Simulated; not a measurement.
One composition, many first guesses: [SiF5]−. Multiplicity 1 throughout.

The numbers are results of PBE0/def2-TZVPD, restricted, not measurements.

```
                  start                                                                                                                 first stationary point                   final structure  point group  ΔE (kcal/mol)
-  --------------------  -------------------------------------------------------------------------------------------------------------------------------------  --------------------------------  -----------  -------------
A      square pyramidal                                 first-order saddle (C4v; square pyramidal; against the end: sorted bond angles differing by up to 35°)  same bonds, trigonal bipyramidal          D3h            0.0
B  trigonal bipyramidal                                                                                                                                minimum  same bonds, trigonal bipyramidal          D3h            0.0
C     pentagonal planar  saddle of order 2 (D5h; pentagonal planar; against the end: F–Si 1.76 against 1.63/1.67 Å; sorted bond angles differing by up to 54°)  same bonds, trigonal bipyramidal          D3h            0.0
```

A symmetric start tends to keep its symmetry and may stop on a saddle point; such points were followed down their imaginary modes. ΔE is the electronic energy of the final structure above the lowest one found. Bonds are judged by distance (1.2 times the sum of covalent radii, 1.32 for bridging hydrogen, 1.5 where pieces are held stiffly; atoms across a flat four-ring of two O, N, S or halogen bridges, and doubly bridged s-block atoms, are not joined). A few starts can't show that the lowest structure is among them.
